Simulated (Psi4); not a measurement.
Here is a job for Psi4.
```
memory 2 GB

molecule mol {
-1 2
  Si   -1.089619    0.345418   -0.082213
  Si    1.089619   -0.345418    0.082213
  H    -1.720973   -0.650210   -1.019507
  H    -2.111751    1.473189   -0.389485
  H    -1.686084    0.001773    1.257392
  H     2.111751   -1.473189    0.389485
  H     1.720973    0.650210    1.019507
  H     1.686084   -0.001773   -1.257392
}

set basis 6-31g**
set reference uks

energy('r2scan')
print_variables()
```

Q: What does this run give for the nuclear repulsion energy, <S^2>, total energy, number of basis functions?

A: 
```
Quantity                         Result
-------------------------  ------------
nuclear repulsion energy     90.7823 Eh
<S^2>                             0.758
total energy               -582.4457 Eh
number of basis functions            68
```

A gas-phase anion may not be bound at this level; its values then depend on the basis.

These values belong to the state on which the SCF converged, which isn't shown to be the lowest.

Q: Roughly what does it cost on one core?

A: roughly 16 core-seconds.
